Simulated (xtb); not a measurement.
xtb input:

```bash
xtb mol.xyz --gfn 2 --sp --chrg 0 --uhf 1
```
mol.xyz:
```
16

C      2.57840904     0.26411815     0.01546320
N      1.24279139     0.53815584     0.44657611
C      0.28246991    -0.34368806    -0.06229963
O      0.55643530    -1.45688786    -0.50052085
N     -0.99683660     0.13460378     0.01784633
C     -1.36606105     1.39951696     0.62308217
C     -2.08153598    -0.67412359    -0.49740320
H      3.16013189     1.18635166     0.05581961
H      2.64034120    -0.21408250    -0.96519088
H      3.03617901    -0.42934763     0.73616283
H     -2.13335065     1.23384326     1.38486425
H     -1.77625162     2.08010186    -0.12957939
H     -0.49537080     1.85636070     1.07900659
H     -2.69675775    -1.06350403     0.32059562
H     -1.66866479    -1.50940148    -1.05437375
H     -2.71911367    -0.06947682    -1.14715056
```

Q: Which total energy does the run end on?

A: -23.01521 Eh (GFN2-xTB).
